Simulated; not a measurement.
Spin states of RuH4, started square planar. Each multiplicity (1, 5) was relaxed separately, from its own r2SCANh/def2-TZVP with def2 ECPs geometry; that of the singlet:

```xyz
5

Ru     0.0564    -0.0735    -0.7432
H      1.1906     0.0279     0.2762
H     -0.0147     1.2204     0.0671
H     -1.2187     0.0090     0.0953
H     -0.0137    -1.1838     0.3047
```

Charge 0. Energies are electronic, without zero-point terms. Runs at multiplicity 3 are not shown (unconverged, doubtful or too high), so this orders the listed states alone. The multiplicity alone is fixed; the spatial state is the one that the search reached.

Results with CCSD(T)/def2-TZVP with def2 ECPs (restricted for the singlet, unrestricted otherwise):

```json
[
 {"state": "singlet", "ΔE (kcal/mol)": "0.0", "<S²> of the reference": "0.00", "point group": "C4v", "bonding": "same bonds, four-coordinate with largest angles of 103° and 103°", "Hessian": "minimum"},
 {"state": "quintet", "ΔE (kcal/mol)": "48.5", "<S²> of the reference": "6.06", "point group": "Cs", "bonding": "same bonds, four-coordinate with largest angles of 142° and 132°", "Hessian": "minimum"}
]
```

- singlet: distances Ru1–H2 1.531 Å, Ru1–H3 1.531 Å, Ru1–H4 1.531 Å, Ru1–H5 1.531 Å; angles at Ru1 67, 67, 67, 67, 103, 103°.
- quintet: distances Ru1–H2 1.650 Å, Ru1–H3 1.606 Å, Ru1–H4 1.650 Å, Ru1–H5 1.668 Å; angles at Ru1 66, 66, 111, 111, 132, 142°.

Frozen orbitals beyond the core potentials: 0. Spin–orbit coupling is left out, which matters for heavy atoms.
